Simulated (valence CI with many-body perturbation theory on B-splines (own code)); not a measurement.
# Which ion has this spectrum?

A relativistic CI+MBPT calculation for an atom or ion with 7 electrons gives these levels (eV):

```tsv
J	Parity	E	g
3/2	odd	0.0	1.29
3/2	odd	2833.3	1.42
5/2	odd	2855.6	1.15
1/2	odd	2924.5	0.59
5/2	even	3277.3	1.42
1/2	even	3409.5	1.96
3/2	even	3410.6	1.16
3/2	odd	5766.7	1.28
3/2	even	6147.1	1.58
5/2	even	6190.6	1.27
1/2	even	6277.8	1.32
3/2	even	6283.2	0.98
3/2	odd	6773.0	1.28
1/2	even	9137.2	1.89
```

The energies are calculated, and their last digits are not significant.

Problem. Which is it?
A. Ac82+
B. Rn79+
C. Bi76+
D. Ra81+

Solution. B. Rn79+, ground level (2s^2 2p1/2^2 2p3/2) J=3/2.

The calculation behind this took 2.5 min (wall time) on one thread of Arm Neoverse V2. The host was shared with other jobs.
